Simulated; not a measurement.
Values are calculated unless marked as measured or tabulated.
Pa53+, configuration [Kr] 4d2. Code: a radial shooting solver on a logarithmic mesh with Libxc functionals. Model: scalar-relativistic Kohn-Sham, LDA (Slater exchange, VWN5 correlation), spin-polarised, spherical densities, finite nucleus; open shells are filled with parallel spins first (spin-orbit coupling, left out, can overturn this in heavy ions); Fermi nuclear charge, rms radius 5.6995 fm.

Normalised radial functions P(r) = r R(r), r in bohr:

r	3d up	4d up	4d down
0.001816	0.0005	0.0003	0.0003
0.00229	0.0009	0.0006	0.0006
0.002911	0.0017	0.0011	0.0011
0.003701	0.0032	0.0021	0.0021
0.004705	0.0060	0.0040	0.0040
0.005934	0.0111	0.0074	0.0074
0.007543	0.0206	0.0137	0.0137
0.009589	0.0381	0.0254	0.0254
0.01219	0.0696	0.0463	0.0463
0.01537	0.1227	0.0814	0.0814
0.01954	0.2159	0.1427	0.1427
0.02484	0.3691	0.2426	0.2426
0.03158	0.6085	0.3960	0.3960
0.03983	0.9437	0.6050	0.6049
0.05063	1.4030	0.8756	0.8755
0.06437	1.9392	1.1534	1.1532
0.08183	2.4480	1.3290	1.3286
0.1032	2.7565	1.2463	1.2457
0.1312	2.7208	0.7491	0.7481
0.1668	2.2652	-0.1742	-0.1755
0.212	1.5264	-1.2518	-1.2528
0.2674	0.8113	-1.9651	-1.9647
0.3399	0.3048	-1.9725	-1.9715
0.4321	0.0754	-1.3346	-1.3351
0.5493	0.0110	-0.5893	-0.5908
0.6927	0.0009	-0.1653	-0.1663
0.8806	0.0000	-0.0241	-0.0244

3d up: eigenvalue -6207.9 eV, 0 radial nodes, <r> = 0.137 bohr, 90 % of the charge inside 0.212 bohr. 4d up: eigenvalue -3057.2 eV, 1 radial node at r = 0.160 bohr, <r> = 0.309 bohr, 90 % of the charge inside 0.449 bohr. 4d down (empty): eigenvalue -3049.8 eV, 1 radial node at r = 0.160 bohr, <r> = 0.309 bohr, 90 % of the charge inside 0.449 bohr.

Cost: the calculation behind this took 0.18 s on one thread (processor not recorded).
